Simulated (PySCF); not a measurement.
From results back to the method.

Species: (MeGaS)3 ring, C3H9Ga3S3.
Z-matrix (Å and degrees, PBE0-D3(BJ)/def2-SVP geometry), rows numbered from 1:
```
Ga
C   1  1.9566
S   1  2.2068  2  116.14
Ga  3  2.2098  1  112.03  2   175.92
C   4  1.9571  3  116.29  1  -171.77
S   4  2.2092  3  127.92  1     8.66
Ga  6  2.2083  4  111.86  3    -5.29
C   7  1.9571  6  116.61  4   178.60
S   7  2.2069  6  127.61  4    -2.79
H   2  1.0995  1  110.63  3  -145.03
H   2  1.0990  1  110.77  3   -23.13
H   2  1.1014  1  109.09  3    96.17
H   5  1.1014  4  108.94  3    81.17
H   5  1.0995  4  110.76  3   -37.51
H   5  1.0990  4  110.83  3  -159.53
H   8  1.1001  7  110.23  6   -47.41
H   8  1.1010  7  109.54  6    71.21
H   8  1.0989  7  110.70  6  -168.76
```

The closed-shell ground state was solved 3 times with PySCF (density fitting, gas phase), always in the pcSseg-1 (pcSseg-2 on Ga) basis (357 functions), with these functionals: B3LYP, PBE and PBE0. Relativistic effects, spin–orbit coupling among them, are left out although an element past zinc is present.

```json
{"row": "P", "total energy (Eh)": "-7087.6829", "HOMO (eV)": "-6.42", "LUMO (eV)": "-1.81", "dipole (D)": "0.07"}
{"row": "Q", "total energy (Eh)": "-7089.4281", "HOMO (eV)": "-7.30", "LUMO (eV)": "-1.28", "dipole (D)": "0.06"}
{"row": "R", "total energy (Eh)": "-7087.8885", "HOMO (eV)": "-7.58", "LUMO (eV)": "-1.07", "dipole (D)": "0.07"}
```

Question: Which functional belongs to which row?

Answer: P = PBE, Q = B3LYP, R = PBE0. By rising HOMO–LUMO gap: PBE (GGA) 4.61 eV; B3LYP (global hybrid, 20 % exact exchange) 6.02 eV; PBE0 (global hybrid, 25 % exact exchange) 6.51 eV. Total energies of different functionals aren't bounds to one another; each is stationary for its own functional.

One conformer stands for the species.

Wall times with 18 atoms in the input: PBE/pcSseg-1 Ga:pcSseg-2 NMR shielding, 68 s; B3LYP/pcSseg-1 Ga:pcSseg-2 NMR shielding, 68 s; PBE0/pcSseg-1 Ga:pcSseg-2 NMR shielding, 80 s. They ran on 2 threads of AMD EPYC 9R45. Each time covers all that its run computed. The hosts were shared with other jobs.
